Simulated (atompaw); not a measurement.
# F: PAW (atompaw) pseudisation with PBEsol, non-relativistic reference atom.

```
Element                 : F
Generator               : atompaw 4.2.0.5
Type                    : PAW
Functional              : PBEsol
Relativity              : non-relativistic
Frozen core             : [He]
Valence charge          : 7
Reference configuration : 2s2 2p5
Partial waves           : 2s (bound): rc 1.70 bohr; 2s channel at 1.55 Ry: rc 0.95 bohr; 2p (bound): rc 1.70 bohr; 2p channel at 3.55 Ry: rc 1.70 bohr
Local potential         : troulliermartins scheme with l = 2 at 0 Ry, radius 1.20 bohr
Core correction         : smooth core density matched at 1.45 bohr
Augmentation charge     : gaussian compensation charge, radius 1.25 bohr; PAW radius 1.70 bohr; waves and projectors: custom polynom2 7 10 vanderbiltortho
```

All-electron outer shells of the reference configuration (PBEsol, non-relativistic, ld1.x):

```csv
shell,level (eV),outermost node (bohr),outermost maximum (bohr)
2s,-29.64,0.24,0.77
2p,-11.06,–,0.71
```

Task: Does the generator finish with these settings?

Result: Yes, a potential is produced.

Task: Estimate the cutoffs (Ry, on a coarse ladder) from which the occupation-weighted sum of valence levels, in a spherical-Bessel basis at the reference potential, stays within 10 and 1 mRy of its value at 400 Ry.

Result: 21 Ry and 25 Ry.

Task: What does a ghost test show?

Result: No extra level below or beside the all-electron valence levels (s, p, d, f tested).

Task: Is the overlap operator S = 1 + Σ q|β⟩⟨β| positive definite (Bessel basis up to 400 Ry)?

Result: Yes: its lowest eigenvalue is 0.74 (s channel).

Task: Which valence shell sets the plane-wave cutoff?

Result: 2p: its level needs 25 Ry to come within 1 mRy, against 18 Ry for 2s.

The atompaw run behind this took 0.41 s on one thread (processor not recorded).
